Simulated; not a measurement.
Stretching the Si2–N1 bond in H5NSi (SMILES N[SiH3]) (multiplicity 1 held, fragments rigid). Energies count from the point at 1.724 Å.
Geometry at that point (charge 0, multiplicity 1):
```xyz
7

N      1.1401    -0.0792    -0.1102
Si    -0.5733     0.0471     0.0303
H      1.7367     0.6014     0.3334
H      1.5818    -0.9850    -0.1282
H     -1.1412    -0.2861     1.3661
H     -0.9523     1.4463    -0.2735
H     -1.1795    -0.8820    -0.9509
```

Restricted levels (R-, RO-) in cc, def2 and unpolarised 6-31G sets keep to the state of the molecule at rest. Unrestricted levels (U-) break spin symmetry where that is lower. Curves can end on different states.

Frozen-core correlation.

Programs: an electronic-structure code with Gaussian orbitals.

Problem. One of these levels gives 370.6 kJ/mol for the energy at R = 5.516 Å. Which one is it?
A) R-MP2/cc-pV(D+d)Z
B) R-CCSD/cc-pV(D+d)Z
C) U-HF/cc-pV(D+d)Z
D) U-CCSD/cc-pV(D+d)Z

Solution. A, R-MP2/cc-pV(D+d)Z. The others give 316.6 (U-HF/cc-pV(D+d)Z), 495.8 (R-CCSD/cc-pV(D+d)Z), 407.0 (U-CCSD/cc-pV(D+d)Z). This far out the restricted levels fail: R-CCSD ends too high and R-MP2 is pulled down by a correction that grows without bound as the bond breaks, so neither value is the bond's true energy.

Doubts at one or more of the structures used: a spin-contaminated determinant (U-HF/cc-pV(D+d)Z, U-CCSD/cc-pV(D+d)Z); a restricted determinant that unrestricted orbitals would lower (R-MP2/cc-pV(D+d)Z, R-CCSD/cc-pV(D+d)Z); other coupled-cluster roots lie near (R-CCSD/cc-pV(D+d)Z).
